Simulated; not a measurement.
Reactions of C₂H₉BGe (`C[BH][GeH2][CH3]`).

Computed with an electronic-structure code on PBE0-D4/def2-TZVP structures; ΔE is electronic, products minus reactants. CCSD(T)/CBS is the MP2 limit (def2-TZVPP, def2-QZVPP) plus CCSD(T) − MP2 in def2-TZVPP, frozen cores. This one scheme is used for every species. Functionals use def2-TZVPP. Triplets are unrestricted, without spin–orbit coupling. def2 core potentials past Kr. For Cd, Ge outer-core shells are correlated without core-valence functions, which leaves a few kJ/mol of doubt a bond. Scalar relativity is left out up to krypton. One conformer a species, not always the lowest.

```json
{"reaction": "`C[BH][GeH2][CH3]` + `[AlH2][Cl]` → `[CH3][GeH2][AlH][Cl]` + `BC`", "r2SCAN-D4 (kJ/mol)": "-39", "ωB97X-V (kJ/mol)": "-36", "PBE-D4 (kJ/mol)": "-40", "B2PLYP (kJ/mol)": "-39", "CCSD(T)/CBS(def2) (kJ/mol)": "-36"}
{"reaction": "`C[BH][GeH2][CH3]` + `[NH2][Cd][SH]` → `C[S][Cd][NH2]` + `[BH2][GeH2][CH3]`", "r2SCAN-D4 (kJ/mol)": "84", "ωB97X-V (kJ/mol)": "79", "PBE-D4 (kJ/mol)": "81", "B2PLYP (kJ/mol)": "79", "CCSD(T)/CBS(def2) (kJ/mol)": "79"}
{"reaction": "`C[BH][GeH2][CH3]` → `B[CH2][GeH2][CH3]`", "r2SCAN-D4 (kJ/mol)": "-16", "ωB97X-V (kJ/mol)": "-15", "PBE-D4 (kJ/mol)": "-13", "B2PLYP (kJ/mol)": "-17", "CCSD(T)/CBS(def2) (kJ/mol)": "-19"}
{"reaction": "`C[BH][GeH2][CH3]` + `[SiH3]P` → `[CH3][GeH2][SiH2]P` + `BC`", "r2SCAN-D4 (kJ/mol)": "-30", "ωB97X-V (kJ/mol)": "-28", "PBE-D4 (kJ/mol)": "-31", "B2PLYP (kJ/mol)": "-28", "CCSD(T)/CBS(def2) (kJ/mol)": "-28"}
{"reaction": "`C[BH][GeH2][CH3]` + SiH₄ → `C[BH][GeH2][SiH3]` + CH₄", "r2SCAN-D4 (kJ/mol)": "-54", "ωB97X-V (kJ/mol)": "-45", "PBE-D4 (kJ/mol)": "-58", "B2PLYP (kJ/mol)": "-45", "CCSD(T)/CBS(def2) (kJ/mol)": "-47"}
{"reaction": "`C[BH][GeH2][CH3]` → `C[BH][GeH3]` + `[CH2]` (triplet)", "r2SCAN-D4 (kJ/mol)": "437", "ωB97X-V (kJ/mol)": "469", "PBE-D4 (kJ/mol)": "465", "B2PLYP (kJ/mol)": "451", "CCSD(T)/CBS(def2) (kJ/mol)": "462"}
{"reaction": "`C[BH][GeH2][CH3]` + H₂ → `[BH2][GeH2][CH3]` + CH₄", "r2SCAN-D4 (kJ/mol)": "-11", "ωB97X-V (kJ/mol)": "-18", "PBE-D4 (kJ/mol)": "-8", "B2PLYP (kJ/mol)": "-21", "CCSD(T)/CBS(def2) (kJ/mol)": "-16"}
{"reaction": "`C[BH][GeH2][CH3]` + `N=CO` → `[CH3][GeH2]/[N]=C\\O` + `BC`", "r2SCAN-D4 (kJ/mol)": "-7", "ωB97X-V (kJ/mol)": "-9", "PBE-D4 (kJ/mol)": "-1", "B2PLYP (kJ/mol)": "-13", "CCSD(T)/CBS(def2) (kJ/mol)": "-8"}
{"reaction": "`C[BH][GeH2][CH3]` + H–F → `C[BH][GeH2][F]` + CH₄", "r2SCAN-D4 (kJ/mol)": "-86", "ωB97X-V (kJ/mol)": "-87", "PBE-D4 (kJ/mol)": "-78", "B2PLYP (kJ/mol)": "-88", "CCSD(T)/CBS(def2) (kJ/mol)": "-72"}
{"reaction": "`C[BH][GeH2][CH3]` + `FCCF` → `CBCCF` + `[CH3][GeH2][F]`", "r2SCAN-D4 (kJ/mol)": "-168", "ωB97X-V (kJ/mol)": "-168", "PBE-D4 (kJ/mol)": "-157", "B2PLYP (kJ/mol)": "-171", "CCSD(T)/CBS(def2) (kJ/mol)": "-168"}
```

Largest T1 diagnostic: 0.014, for `N=CO`.

Wall times of runs on species here (2 to 13 atoms): PBE-D4/def2-TZVPP single point (23 runs), 0.1 to 17 s each on 2 to 4 threads; r2SCAN-D4/def2-TZVPP single point (23 runs), 0.2 to 25 s each on 2 to 4 threads; CCSD(T)/def2-QZVPP single point (9 runs), 0.15 s to 9.2 min each on 2 to 4 threads, plus one NVIDIA H100 GPU for 2 of the runs; PBE0-D4/def2-TZVP relaxation (23 runs), 0.15 s to 2 min each on 2 to 4 threads; MP2/def2-QZVPP single point (14 runs), 5.5 s to 1.9 min each on 2 to 4 threads; CCSD(T)/def2-TZVPP single point (23 runs), 0.1 s to 13 min each on 2 to 4 threads. They ran on various AMD EPYC, Arm Neoverse and Intel Xeon processors (where recorded). Some hosts and some GPUs were shared with other jobs. The program was a development build.
